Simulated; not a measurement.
Problem. Spin polarisation of the 6s1 shell in Ba+. Start: [Xe] 6s(up 0.5, down 0.5); electrons of 6s are moved from spin down to spin up, other shells keep equal spins. Calculated with a radial shooting solver on a logarithmic mesh with Libxc functionals: non-relativistic Kohn-Sham, LDA (Slater exchange, Perdew-Wang correlation), spin-polarised, spherical densities, point nucleus. Estimate the energy gained and the exchange splitting at a moment of 1 Bohr magnetons.

Solution. At moment 1 the spin-polarisation energy is -0.151 eV and the 6s exchange splitting 0.636 eV, that is 0.636 eV per Bohr magneton; E = -I m^2/4 would give I = 0.606 eV.

Of two timed runs behind this, the shorter took 0.17 s of wall time and the longer 0.18 s, on one thread (processor not recorded).
